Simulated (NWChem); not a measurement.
Species: C₄H₄N₂; SMILES C(C=C=CN)#N

```xyz
10

N      0.6856    -2.9148     0.0948
C      0.0194    -1.9717    -0.0505
C     -0.8149    -0.8185    -0.2428
C     -0.4421     0.3941     0.1120
C     -0.1046     1.6103     0.4759
N      0.4759     2.6017    -0.3223
H     -1.7844    -1.0105    -0.7072
H     -0.3507     1.9376     1.4859
H      0.9043     2.2551    -1.1734
H      1.1090     3.2105     0.1838
```
Atoms are numbered in this order, from 1.

Results from NWChem. Pople sets run with spherical d functions. All runs use the structure optimised with B3LYP/6-31G* (spherical d). B3LYP is NWChem's, with the RPA form of VWN correlation. Level: B3LYP/6-31G* with SMD (1 M gas to 1 M solution), gas-phase geometry.

Task: Estimate the computed values for solvent water. Quantities: solvation free energy (kcal/mol); cavity-dispersion-structure term (kcal/mol); dipole in solution (D).

Result: 
```
Item                                         Value
-------------------------------------------  -----
solvation free energy (kcal/mol)              -6.2
cavity-dispersion-structure term (kcal/mol)    5.2
dipole in solution (D)                        6.24
```
